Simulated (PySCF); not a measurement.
**Telling isomers of C$_{7}$H$_{8}$O apart by NMR**

- GIAO PBE0/pcSseg-1 shieldings
- geometry: GFN2-xTB
- program: PySCF 2.14.0 with density-fitted response routines
- rapidly exchanging positions averaged, gas phase, non-relativistic, a single conformation

Shifts are taken against calculated references (same method and geometry level): ¹H (31.72 ppm) and ¹³C (186.93 ppm) against TMS. Where no couplings were computed, multiplicities follow the n + 1 count of equivalent neighbours, and m marks all less simple cases (inequivalent or close neighbours, rings, F or P nearby). Shifts are as computed. Against solution values, carbons near 30 ppm lie about +3 ppm off and those near 130 ppm about +5 ppm. Of 1211 compounds with measured shifts, 218 miss one by over three times the rms of a fit or turn the order of signals round; such compounds aren't used in these exercises.

(1) Tabulate the signals of `C#CCC1CC(=O)C1`, `C/C=C\c1ccoc1` and their relative energies.

(2) What is the quickest way to tell C#CCC1CC(=O)C1 from C/C=C\c1ccoc1?

## Answers

(1) 
| SMILES | carbon types | δC | δH | E rel. (kcal/mol) |
| --- | --- | --- | --- | --- |
| C#CCC1CC(=O)C1 | 2×C 2×CH 3×CH2 | 211.9, 87.9, 75.7, 53.9, 28.1, 25.5 | 3.29 (m, 2H), 2.70 (m, 2H), 2.46 (m, 1H), 2.41 (m, 2H), 1.40 (t, 1H) | 34.1 |
| C/C=C\c1ccoc1 | 1×C 5×CH 1×CH3 | 147.0, 145.1, 133.2, 130.5, 129.5, 119.7, 18.7 | 7.55 (m, 1H), 7.50 (m, 1H), 6.65 (d, 1H), 6.62 (m, 1H), 6.18 (m, 1H), 1.92 (d, 3H) | 0.0 |

Energies are electronic energies at PBE0/pcSseg-1 on these geometries, without zero-point or thermal terms, each for the one conformer computed, which needn't be the lowest.

(2) Count the carbon signals: 6 against 7. The first has a ketone carbonyl carbon (C) at 211.9 ppm, the second an aromatic CH next to the ring oxygen at 147.0 ppm. In the proton spectra the most deshielded non-exchanging signals are 3.29 (m, 2H) and 7.55 (m, 1H).

Cost: of two timed runs behind this (PBE0/pcSseg-1 NMR shielding; inputs of 16 atoms), the shorter needed 35 s of wall time and the longer 39 s, on one thread of Arm Neoverse N1. The hosts were shared with other jobs, which can slow a run.
